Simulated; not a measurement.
Relaxation of [ZnF]+ (multiplicity 3). Method: PBE0/def2-TZVP, unrestricted.

Input:
```yaml
crystal:
  periodic: [false, false, false]
  atoms:
    - { symbol: Zn, position_ang: [-0.4068, -0.4302, -0.6118] }
    - { symbol: F, position_ang: [0.4068, 0.4302, 0.6118] }
basis:
  gaussian: { orbitals: def2-TZVP }
hamiltonian:
  xc: pbe0
total_charge: 1
magnetization:
  spin_polarized: true
  initial_magnetization: 2
relax:
  f_tol: 0.004
  max_steps: 150
  escape_saddle: false
```

Output:

```
[...]
integrals: 0.02 GiB planned
697 factors; their error is unknown
mean field: 0.28 GiB planned
mean field evaluation 1: about -51083.2896 eV, gradient 1.1e2 eV
mean field evaluation 2: about -50791.7533 eV, gradient 2.4e2 eV
mean field evaluation 4: about -51100.7661 eV, gradient 6.5e1 eV
mean field evaluation 8: about -51115.0228 eV, gradient 1.2e0 eV
mean field evaluation 16: about -51115.1193 eV, gradient 1.2e-4 eV
mean field evaluation 32: about -51114.6372 eV, gradient 1.3e0 eV
mean field -51115.11932897 eV, -1878.4459882674 hartree, gradient 1.5e-5 eV, S^2 2.003185; 4 other end points of the search recorded, 0 dependent functions left out
the calculation of the forces begins
reference -51115.11935891 eV, -1878.4459893677 hartree; 20, 18 occupied and 59, 61 virtual orbitals, 697 factors
relax step   1: F+E_penalty+E_count = -51115.11932897 eV  Δ(F+E_penalty+E_count) = +0.000e0 eV  max|allowed force component| = 4.346e0 eV/Å  Δτ_max = 0.0000 Å  (132 SCF iters, accepted)
these checks for a lower state are left out or cut short: starts, cluster_reference, orbital_swaps, neighbouring_geometries, increment
integrals: 0.02 GiB planned
697 factors; their error is unknown
mean field: 0.28 GiB planned
mean field -51115.60710862 eV, -1878.4639138388 hartree, gradient 2.0e-5 eV, S^2 2.002933; 0 other end points of the search recorded, 0 dependent functions left out
the calculation of the forces begins
reference -51115.60713860 eV, -1878.4639149407 hartree; 20, 18 occupied and 59, 61 virtual orbitals, 697 factors
relax step   2: F+E_penalty+E_count = -51115.60710862 eV  Δ(F+E_penalty+E_count) = -4.878e-1 eV  max|allowed force component| = 2.869e0 eV/Å  Δτ_max = 0.0493 Å  (45 SCF iters, accepted)
these checks for a lower state are left out or cut short: starts, cluster_reference, orbital_swaps, neighbouring_geometries, increment
integrals: 0.02 GiB planned
697 factors; their error is unknown
mean field: 0.27 GiB planned
mean field evaluation 64: about -51116.1951 eV, gradient 2.2e-5 eV
mean field -51116.19508630 eV, -1878.4855216201 hartree, gradient 8.5e-6 eV, S^2 2.002801; 0 other end points of the search recorded, 0 dependent functions left out
the calculation of the forces begins
reference -51116.19511645 eV, -1878.4855227281 hartree; 20, 18 occupied and 59, 61 virtual orbitals, 697 factors
relax step   3: F+E_penalty+E_count = -51116.19508630 eV  Δ(F+E_penalty+E_count) = -5.880e-1 eV  max|allowed force component| = 1.017e0 eV/Å  Δτ_max = 0.1169 Å  (45 SCF iters, accepted)
these checks for a lower state are left out or cut short: starts, cluster_reference, orbital_swaps, neighbouring_geometries, increment
integrals: 0.02 GiB planned
697 factors; their error is unknown
mean field: 0.27 GiB planned
mean field -51116.41640726 eV, -1878.4936550152 hartree, gradient 1.1e-5 eV, S^2 2.002767; 0 other end points of the search recorded, 0 dependent functions left out
the calculation of the forces begins
reference -51116.41643732 eV, -1878.4936561200 hartree; 20, 18 occupied and 59, 61 virtual orbitals, 697 factors
relax step   4: F+E_penalty+E_count = -51116.41640726 eV  Δ(F+E_penalty+E_count) = -2.213e-1 eV  max|allowed force component| = 3.658e-2 eV/Å  Δτ_max = 0.2000 Å  (45 SCF iters, accepted)
these checks for a lower state are left out or cut short: starts, cluster_reference, orbital_swaps, neighbouring_geometries, increment
integrals: 0.02 GiB planned
697 factors; their error is unknown
mean field: 0.27 GiB planned
mean field -51116.41569701 eV, -1878.4936289143 hartree, gradient 1.9e-5 eV, S^2 2.002746; 0 other end points of the search recorded, 0 dependent functions left out
the calculation of the forces begins
reference -51116.41572707 eV, -1878.4936300189 hartree; 20, 18 occupied and 59, 61 virtual orbitals, 697 factors
relax step   5: F+E_penalty+E_count = -51116.41569701 eV  Δ(F+E_penalty+E_count) = +7.102e-4 eV  max|allowed force component| = 3.953e-2 eV/Å  Δτ_max = 0.0530 Å  (38 SCF iters, rejected (line search))
these checks for a lower state are left out or cut short: starts, cluster_reference, orbital_swaps, neighbouring_geometries, increment
integrals: 0.02 GiB planned
697 factors; their error is unknown
mean field: 0.27 GiB planned
mean field evaluation 96: about -51116.4175 eV, gradient 1.1e-5 eV
mean field -51116.41748785 eV, -1878.4936947263 hartree, gradient 1.0e-5 eV, S^2 2.002758; 0 other end points of the search recorded, 0 dependent functions left out
the calculation of the forces begins
reference -51116.41751791 eV, -1878.4936958310 hartree; 20, 18 occupied and 59, 61 virtual orbitals, 697 factors
relax step   6: F+E_penalty+E_count = -51116.41748785 eV  Δ(F+E_penalty+E_count) = -1.081e-3 eV  max|allowed force component| = 2.091e-3 eV/Å  Δτ_max = 0.0235 Å  (40 SCF iters, accepted)
integrals: 0.02 GiB planned
697 factors; their error is unknown
mean field: 0.27 GiB planned
mean field evaluation 128: about -51108.2981 eV, gradient 6.4e0 eV
mean field -51116.41748785 eV, -1878.4936947263 hartree, gradient 1.0e-5 eV, S^2 2.002758; 4 other end points of the search recorded, 0 dependent functions left out
the calculation of the forces begins
reference -51116.41751791 eV, -1878.4936958310 hartree; 20, 18 occupied and 59, 61 virtual orbitals, 697 factors
Total energy: -51116.41751791 eV, -1878.4936958310 hartree
Atom 0 at    -0.593004    -0.627115    -0.891839 Å, force     0.001390     0.001470     0.002091 eV/Å
Atom 1 at     0.593004     0.627115     0.891839 Å, force    -0.001390    -0.001470    -0.002091 eV/Å
Dipole moment:    -0.160590    -0.169827    -0.241516 e Å
```

Vibrations at the relaxed geometry, end of the output:

```
the calculation of the forces begins
reference -51116.41803389 eV, -1878.4937147928 hartree; 20, 18 occupied and 59, 61 virtual orbitals, 649 factors
these checks for a lower state are left out or cut short: stability, starts, cluster_reference, orbital_swaps, neighbouring_geometries, increment
integrals: 0.02 GiB planned
649 factors; integrals over basis functions are off by at most 5.9e-4 eV
mean field: 0.31 GiB planned
mean field -51116.41801826 eV, -1878.4937142184 hartree, gradient 8.0e-7 eV, S^2 2.002759; 0 other end points of the search recorded, 0 dependent functions left out
the calculation of the forces begins
reference -51116.41804832 eV, -1878.4937153231 hartree; 20, 18 occupied and 59, 61 virtual orbitals, 649 factors
Total energy: -51116.41804430 eV, -1878.4937151753 hartree
Atom 0 at    -0.593005    -0.627115    -0.891839 Å, force     0.001381     0.001460     0.002077 eV/Å
Atom 1 at     0.593005     0.627115     0.891839 Å, force    -0.001381    -0.001460    -0.002077 eV/Å
Dipole moment:    -0.160589    -0.169827    -0.241516 e Å
Vibrations: 137.36 cm⁻¹, zero-point energy 0.008515 eV
```

Outcome: it ends as a unit of Zn + F held by a long Zn1···F2 bond of 2.48 Å (total charge +1); minimum. Which piece holds the charge and spin is not read from the run. At this level the state lies 57.6 kcal/mol above the end found at multiplicity 1. <S²> = 2.00. Bonds are judged by distance (1.2 times the sum of covalent radii, 1.32 for bridging hydrogen, 1.5 where pieces are held stiffly; atoms across a flat four-ring of two O, N, S or halogen bridges, and doubly bridged s-block atoms, are not joined). Atom labels in these lines count from 1, the log counts from 0.
